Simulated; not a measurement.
Input:

Input:
```yaml
crystal:
  periodic: [false, false, false]
  atoms:
    - {symbol: C, position_ang: [2.02729628, -0.84306265, 0.07359604]}
    - {symbol: C, position_ang: [0.61753875, -0.41031546, 0.47633753]}
    - {symbol: C, position_ang: [-0.48435974, -1.04647323, -0.30991352]}
    - {symbol: C, position_ang: [-1.54932315, -0.06787126, -0.67663895]}
    - {symbol: C, position_ang: [-1.18625632, 1.18701643, 0.14456864]}
    - {symbol: C, position_ang: [0.33706373, 1.09687123, 0.29822087]}
    - {symbol: H, position_ang: [2.21527425, -0.60953064, -0.97680827]}
    - {symbol: H, position_ang: [2.78116835, -0.33152337, 0.67658582]}
    - {symbol: H, position_ang: [2.16398811, -1.91789535, 0.20867591]}
    - {symbol: H, position_ang: [0.49099782, -0.65702357, 1.54465438]}
    - {symbol: H, position_ang: [-0.50662733, -2.09662746, -0.56823645]}
    - {symbol: H, position_ang: [-1.52610016, 0.16011911, -1.75341206]}
    - {symbol: H, position_ang: [-2.56221883, -0.43099802, -0.47375995]}
    - {symbol: H, position_ang: [-1.51544779, 2.11466981, -0.32465132]}
    - {symbol: H, position_ang: [-1.66042754, 1.13051058, 1.12798245]}
    - {symbol: H, position_ang: [0.82389397, 1.44206698, -0.61958538]}
    - {symbol: H, position_ang: [0.72374164, 1.69924144, 1.12153118]}
basis:
  gaussian:
    orbitals: cc-pVQZ
hamiltonian:
  xc: pbe
magnetization: {spin_polarized: true, initial_magnetization: 1}
correlation: {method: rpa, electrons: outside_noble_gas}
```

### Question
Which total energy does the run end on?

### Answer
-235.41898 Eh (RPA@PBE/cc-pVQZ). The basis has 660 functions.
